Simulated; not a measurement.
A set of 12 reactions (ligand exchange), with CCSD(T)/CBS values in kJ/mol:

```csv
reaction,ΔE
`[F][InH][SiH3]` + H₂Se → `[F][InH][SeH]` + SiH₄,-82.3
`[Cl][Au]` + HBr → `[Br][Au]` + HCl,-38.9
`O[Si](F)(F)F` + `N[SiH](O)O` → `O[SiH](O)N[Si](F)(F)F` + H₂O,24.8
`FCN[SiH2][SiH3]` + `CN(C)N` → `CN(C)N[SiH3]` + `FCN[SiH3]`,-32.9
`C[SiH2][GeH2][PH2]` + `CNC` → `CN(C)P` + `C[SiH2][GeH3]`,43.3
`C[Si](Cl)(Cl)Cl` + H₂S → `S[Si](Cl)(Cl)Cl` + CH₄,-45.1
`CBC=[Se]` + CH₃OH → `CBOC` + `C=[Se]`,-121.8
`C[O][GeH2][CH2][Si](C)(C)C` + `[Li][OH]` → `[Li][O][Si](C)(C)C` + `C[O][GeH2][CH3]`,-126.8
`C=C[Si](O)(O)[SiH3]` + `N[SiH2]F` → `F[SiH2]N[SiH3]` + `C=C[SiH](O)O`,-61.2
`N[SiH2]C[SiH](N)F` + HCl → `N[SiH](F)Cl` + `C[SiH2]N`,-82.1
`BOC(C)[SiH3]` + `C=C=N` → `BN=C=C` + `CC(O)[SiH3]`,28.0
`C=CC(N)[SeH]` + PH₃ → `P[SeH]` + `C=CCN`,-42.6
```

Isolated molecules relaxed with PBE0-D4/def2-TZVP; ΔE leaves out vibrations. CCSD(T)/CBS is the MP2 limit (def2-TZVPP, def2-QZVPP) plus CCSD(T) − MP2 in def2-TZVPP, frozen cores. This one scheme is used for every species. Functionals use def2-TZVPP. B3LYP here is the variant with VWN-RPA as its local correlation; programs differ in this. def2 core potentials past Kr. For Au, Br, Ge, In, Li, Se outer-core shells are correlated without core-valence functions, which leaves a few kJ/mol of doubt a bond. Scalar relativity is left out up to krypton. One conformer a species, not always the lowest.

**Question.** Give the mean, mean absolute and largest difference (level minus CCSD(T)/CBS, kJ/mol) for: r2SCAN-D4, PBE0-D4, B3LYP-D4, ωB97X-V, PBE0, B3LYP, HF/def2-TZVPP, SCS-MP2/def2-TZVPP, CCSD/def2-TZVPP, HF/def2-QZVPP, MP2/def2-QZVPP, HF/CBS(def2), MP2/CBS(def2), CCSD/CBS(def2). (Best estimate.)

**Answer.** Computed: 
| level | mean | mean absolute | largest |
| --- | --- | --- | --- |
| r2SCAN-D4 | 1.3 | 5.0 | -9.4 |
| PBE0-D4 | 3.4 | 6.8 | 16.1 |
| B3LYP-D4 | -0.2 | 2.3 | -7.1 |
| ωB97X-V | 0.4 | 2.6 | -5.5 |
| PBE0 | 2.0 | 7.2 | 14.6 |
| B3LYP | -2.4 | 6.5 | -18.3 |
| HF/def2-TZVPP | -10.3 | 14.0 | -37.0 |
| SCS-MP2/def2-TZVPP | -2.6 | 4.6 | -10.1 |
| CCSD/def2-TZVPP | -0.1 | 3.1 | -7.5 |
| HF/def2-QZVPP | -11.0 | 14.9 | -38.9 |
| MP2/def2-QZVPP | -1.9 | 3.6 | -8.5 |
| HF/CBS(def2) | -11.1 | 15.0 | -39.2 |
| MP2/CBS(def2) | -2.2 | 4.0 | -8.5 |
| CCSD/CBS(def2) | -1.3 | 2.0 | -4.2 |

The largest T1 diagnostic in the set is 0.025, for `[Cl][Au]` (customary mark 0.02).

CCSD(T)/CBS is a level of theory with its own doubt, and the functionals carry their triple-zeta basis error, so these figures describe this set and don't rank the functionals.

Wall-clock times of runs on species here (2 to 24 atoms): PBE0-D4/def2-TZVPP single point (47 runs), 0.2 to 17 s each on 2 to 6 threads, plus one NVIDIA H100 GPU for 5 of the runs; wB97X-V/def2-TZVPP single point (47 runs), 0.45 to 39 s each on 2 to 6 threads, plus one NVIDIA H100 GPU for 5 of the runs; MP2/def2-QZVPP single point (29 runs), 3.8 s to 2 min each on 2 to 6 threads, plus one NVIDIA H100 GPU for 5 of the runs; PBE0-D4/def2-TZVP vibrational analysis (39 runs), 0.8 s to 4.2 min each on 2 to 4 threads, plus one NVIDIA H100 GPU for 3 of the runs. They ran on various AMD EPYC, Arm Neoverse and Intel Xeon processors (where recorded). Some hosts and some GPUs were shared, and the program was a development build.
